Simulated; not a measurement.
**Molecular dynamics of Zr18CO2**

The input (input.yaml):

```yaml
accuracy: low
crystal:
  lattice:
    - [6.46, 0.0, 0.0]
    - [4.845, 8.391786, 0.0]
    - [0.0, 0.0, 19.14539]
  atoms:
    - { symbol: Zr, position: [0.0, 0.0, 0.0522319] }
    - { symbol: Zr, position: [0.5, 0.0, 0.0522319] }
    - { symbol: Zr, position: [0.0, 0.3333333, 0.0522319] }
    - { symbol: Zr, position: [0.5, 0.3333333, 0.0522319] }
    - { symbol: Zr, position: [0.0, 0.6666667, 0.0522319] }
    - { symbol: Zr, position: [0.5, 0.6666667, 0.0522319] }
    - { symbol: Zr, position: [-0.1666667, 0.2222222, 0.1866086] }
    - { symbol: Zr, position: [0.3333333, 0.2222222, 0.1866086] }
    - { symbol: Zr, position: [-0.1666667, 0.5555556, 0.1866086] }
    - { symbol: Zr, position: [0.3333333, 0.5555556, 0.1866086] }
    - { symbol: Zr, position: [-0.1666667, 0.8888889, 0.1866086] }
    - { symbol: Zr, position: [0.3333333, 0.8888889, 0.1866086] }
    - { symbol: Zr, position: [0.0, 0.0, 0.3209854] }
    - { symbol: Zr, position: [0.5, 0.0, 0.3209854] }
    - { symbol: Zr, position: [0.0, 0.3333333, 0.3209854] }
    - { symbol: Zr, position: [0.5, 0.3333333, 0.3209854] }
    - { symbol: Zr, position: [0.0, 0.6666667, 0.3209854] }
    - { symbol: Zr, position: [0.5, 0.6666667, 0.3209854] }
    - { symbol: C, position: [0.1816505, 0.7643049, 0.608597] }
    - { symbol: O, position: [0.3421028, 0.633379, 0.6138202] }
    - { symbol: O, position: [0.0211981, 0.8952308, 0.6138202] }
basis:
  ecutwfc: 420.0
kpoints:
  mp_grid: { grid: [3, 2, 1] }
hamiltonian:
  xc: pbe
  dispersion: d3bj
scf:
  occupations: { method: fermi_dirac, width: 0.15 }
  lower_state_search: "off"
md:
  timestep: 1
  n_steps: 260
  ensemble: nve
  initial_velocities: zero
  seed: 237135
  initial_site_velocities:
    - { site: 18, velocity: [0.003203, 0.0, -0.0088] }
    - { site: 19, velocity: [0.003203, 0.0, -0.0088] }
    - { site: 20, velocity: [0.003203, 0.0, -0.0088] }
  constraints: [{ sites: [0, 1, 2, 3, 4, 5] }]
```

Launched with:

```bash
$ dft run input.yaml --threads 4 --pin off --max-ram 10240MiB --backend cpu --events-out ev --progress --plain --runs-dir out
```

It starts from an unrelaxed structure (largest force component 1.31 eV/Å).

Output, in part (step lines):

```
md step     0: t =     0.00 fs  T =   103.2 K  F+E_penalty+E_count = -76690.40594594 eV  E_kin = 0.200007 eV  conserved = -76690.20593862 eV  (11 SCF iters)
md step     1: t =     1.00 fs  T =   103.9 K  F+E_penalty+E_count = -76690.40732539 eV  E_kin = 0.201382 eV  conserved = -76690.20594333 eV  (7 SCF iters)
md step     2: t =     2.00 fs  T =   105.6 K  F+E_penalty+E_count = -76690.41066822 eV  E_kin = 0.204711 eV  conserved = -76690.20595674 eV  (7 SCF iters)
md step     3: t =     3.00 fs  T =   108.2 K  F+E_penalty+E_count = -76690.41576335 eV  E_kin = 0.209786 eV  conserved = -76690.20597713 eV  (7 SCF iters)
md step     4: t =     4.00 fs  T =   111.6 K  F+E_penalty+E_count = -76690.42228895 eV  E_kin = 0.216287 eV  conserved = -76690.20600213 eV  (7 SCF iters)
md step     5: t =     5.00 fs  T =   115.4 K  F+E_penalty+E_count = -76690.42984899 eV  E_kin = 0.223820 eV  conserved = -76690.20602908 eV  (3 SCF iters)
md step     6: t =     6.00 fs  T =   119.6 K  F+E_penalty+E_count = -76690.43801324 eV  E_kin = 0.231958 eV  conserved = -76690.20605568 eV  (4 SCF iters)
md step     7: t =     7.00 fs  T =   123.9 K  F+E_penalty+E_count = -76690.44635323 eV  E_kin = 0.240273 eV  conserved = -76690.20608018 eV  (2 SCF iters)
[... lines left out ...]
md step   260: t =   260.00 fs  T =   221.7 K  F+E_penalty+E_count = -76690.63612342 eV  E_kin = 0.429950 eV  conserved = -76690.20617294 eV  (8 SCF iters)
```

The steps, from the saved trajectory:

| time (fs) | T (K) | potential energy less start (eV) | conserved less start (meV/atom) |
| --- | --- | --- | --- |
| 0.0 | 103 | 0.000 | 0.00 |
| 8.0 | 128 | -0.049 | -0.01 |
| 16.0 | 140 | -0.072 | -0.01 |
| 24.0 | 120 | -0.033 | 0.00 |
| 32.0 | 141 | -0.073 | 0.00 |
| 40.0 | 170 | -0.129 | -0.01 |
| 48.0 | 156 | -0.102 | 0.00 |
| 56.0 | 166 | -0.122 | 0.00 |
| 64.0 | 202 | -0.191 | -0.01 |
| 72.0 | 193 | -0.175 | 0.00 |
| 80.0 | 196 | -0.180 | -0.01 |
| 88.0 | 222 | -0.231 | -0.01 |
| 96.0 | 224 | -0.234 | 0.00 |
| 104.0 | 224 | -0.234 | -0.01 |
| 112.0 | 231 | -0.248 | 0.00 |
| 120.0 | 249 | -0.282 | -0.01 |
| 128.0 | 248 | -0.281 | -0.01 |
| 136.0 | 239 | -0.263 | 0.00 |
| 144.0 | 268 | -0.320 | -0.02 |
| 152.0 | 262 | -0.309 | -0.01 |
| 160.0 | 246 | -0.277 | 0.00 |
| 168.0 | 267 | -0.318 | -0.02 |
| 176.0 | 255 | -0.295 | 0.00 |
| 184.0 | 245 | -0.275 | -0.01 |
| 192.0 | 239 | -0.263 | -0.02 |
| 200.0 | 229 | -0.244 | 0.00 |
| 208.0 | 235 | -0.256 | -0.02 |
| 216.0 | 210 | -0.208 | -0.01 |
| 224.0 | 207 | -0.201 | 0.00 |
| 232.0 | 227 | -0.241 | -0.02 |
| 240.0 | 214 | -0.215 | 0.00 |
| 248.0 | 208 | -0.204 | -0.01 |
| 256.0 | 216 | -0.219 | -0.01 |

All steps were run. The conserved energy stayed within 0.021 meV per atom of its start (net change -0.011 meV per atom), so the integration is sound. A run of 0.26 ps of so small a system gives no equilibrium averages. Limits of this set-up: coarse k mesh, slab without dipole correction, low accuracy level.

Mean squared displacements from the first frame to the last: Zr 0.05 Å², C 7.87 Å², O 8.64 Å².

Last frame:

```xyz
21
Lattice="6.4600 0.0000 0.0000 4.8450 8.3918 0.0000 0.0000 0.0000 19.1454" Properties=species:S:1:pos:R:3
Zr 0.000 0.000 1.000
Zr 3.230 0.000 1.000
Zr 1.615 2.797 1.000
Zr 4.845 2.797 1.000
Zr 3.230 5.595 1.000
Zr 6.460 5.595 1.000
Zr 0.000 1.862 3.389
Zr 3.230 1.867 3.378
Zr 1.613 4.661 3.381
Zr 4.846 4.659 3.377
Zr 3.232 7.461 3.380
Zr 6.458 7.461 3.379
Zr 0.004 -0.015 5.851
Zr 3.225 -0.005 5.820
Zr 1.621 2.795 5.829
Zr 4.840 2.799 5.828
Zr 3.234 5.595 5.815
Zr 6.459 5.591 5.821
C 5.705 6.463 8.971
O 6.196 5.407 8.880
O 5.213 7.518 8.988
```

Time of the run: 58 min on 4 threads of Arm Neoverse V1 (shared host), peak memory 2.8 GiB.
